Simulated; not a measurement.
Reactions of C₇H₁₁GeN, SMILES `C[N]([GeH3])c1ccccc1`.

Isolated molecules relaxed with PBE0-D4/def2-TZVP; ΔE leaves out vibrations. CCSD(T)/CBS is the MP2 limit (def2-TZVPP, def2-QZVPP) plus CCSD(T) − MP2 in def2-TZVPP, frozen cores. This one scheme is used for every species, atoms too. For atomizations the MP2-based limit and the directly extrapolated one differ by several kJ/mol either way, and by 10 to 25 for some Ge, Se and Sn compounds, so smaller differences from it don't rank the levels. DFT in def2-TZVPP. B3LYP here is the variant with VWN-RPA as its local correlation; programs differ in this. Open shells (•) are unrestricted, without spin–orbit coupling. Spin–orbit coupling would lower the free atoms: a little for C; clearly for Ge. Bonds to Ge are less sure, by a few kJ/mol each and by 10 to 20 or more in all where they break to atoms, as the def2 sets lack core-valence functions. Scalar relativity is left out up to krypton. One conformer a species, not always the lowest.

```
                                                                  reaction  ωB97M-V (eV)  HF/CBS(def2) (eV)  B3LYP-D4 (eV)  MP2/CBS(def2) (eV)  CCSD(T)/CBS(def2) (eV)
                          `C[N]([GeH3])c1ccccc1` → `CNc1ccccc1` + `[GeH2]`          1.64               1.34           1.57                2.01                    1.79
               `C[N]([GeH3])c1ccccc1` + HCl → `Clc1ccccc1` + `C[NH][GeH3]`          0.26               0.07           0.28                0.30                    0.29
          `C[N]([GeH3])c1ccccc1` + `O=CO` → `O=COc1ccccc1` + `C[NH][GeH3]`          0.47               0.25           0.49                0.60                    0.50
               `C[N]([GeH3])c1ccccc1` + `SS` → `S[S][GeH3]` + `CNc1ccccc1`         -0.50              -0.59          -0.52               -0.43                   -0.44
`C[N]([GeH3])c1ccccc1` + `F[SiH]1CO1` → `F[Si]1([GeH3])CO1` + `CNc1ccccc1`         -0.20              -0.18          -0.24               -0.06                   -0.15
    `C[N]([GeH3])c1ccccc1` + `CC(N)F` → `C[CH](F)[GeH3]` + `CN(N)c1ccccc1`          1.66               1.79           1.64                1.83                    1.73
                         `C[N]([GeH3])c1ccccc1` + H₂ → GeH₄ + `CNc1ccccc1`         -0.26              -0.56          -0.25               -0.05                   -0.16
                          `C[N]([GeH3])c1ccccc1` → 7 C• + Ge• + 11 H• + N•         87.39              63.67          87.47               88.93                   87.11
         `C[N]([GeH3])c1ccccc1` + `BNCC` → `B[N]([GeH3])CC` + `CNc1ccccc1`          0.03              -0.03           0.04                0.06                    0.04
`C[N]([GeH3])c1ccccc1` + `[NH2][GeH3]` → `[GeH3][NH][GeH3]` + `CNc1ccccc1`         -0.08              -0.26          -0.08               -0.01                   -0.05
```

Largest T1 diagnostic: 0.016, for `O=CO`.

Wall-clock times of runs on species here (2 to 20 atoms): PBE0-D4/def2-TZVPP single point (21 runs), 0.05 to 11 s each on 2 to 4 threads, plus one NVIDIA H100 GPU for 6 of the runs; wB97M-V/def2-TZVPP single point (21 runs), 0.15 to 36 s each on 2 to 4 threads, plus one NVIDIA H100 GPU for 6 of the runs; MP2/def2-QZVPP single point (15 runs), 5.5 to 55 s each on 2 to 4 threads, plus one NVIDIA H100 GPU for 6 of the runs; PBE0-D4/def2-TZVP vibrational analysis (17 runs), 0.15 s to 3.5 min each on 2 to 4 threads, plus one NVIDIA H100 GPU for 3 of the runs. They ran on various AMD EPYC, Arm Neoverse and Intel Xeon processors (where recorded). Some hosts and some GPUs were shared, and the program was a development build.
